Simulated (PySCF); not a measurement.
Cm⁸⁰⁺: ionisation energy

Cm⁸⁰⁺ [Ne] 3s2 3p4 (3P) → Cm⁸¹⁺ [Ne] 3s2 3p3 (4S), as a difference of total energies. All numbers are calculated (PySCF 2.14, the non-relativistic Hamiltonian (point nucleus), in an uncontracted even-tempered set (16 s from 28 bohr⁻², ratio 2.5; 10 p from 37 bohr⁻², ratio 2.5; 4 d from 140 bohr⁻², ratio 2.7; 4 f from 220 bohr⁻², ratio 2.7)). Correlated levels: outer shells: 1s2 frozen; virtual orbitals above 40 to 60 times the deepest correlated orbital energy dropped. The calculations carry no spin-orbit coupling.

| method | ionisation energy (eV) |
| --- | --- |
| UHF | 10754.6 |
| LDA | 10758.1 |
| PBE | 10760.1 |
| PBE0 | 10759.3 |
| r2SCAN | 10757.9 |
| B97-3 | 10759.1 |
| B3LYP | 10760.1 |
| MP2 (outer shells) | 10755.6 |
| SCS-MP2 (outer shells) | 10755.5 |

Spin-orbit coupling is strong in these open shells (close to jj coupling). The scalar numbers leave it out and a first-order estimate fails, so it can dominate the gap to the real levels.

The ground level that NIST lists for one species does not belong to the high-spin term computed here, so part of any gap is the choice of state.

All relativistic terms are absent from these numbers, so their closeness to the reference says little about the methods.

For comparison: 11100 ± 150 eV (theoretical estimate listed by NIST; NIST Atomic Spectra Database, ionization energies).
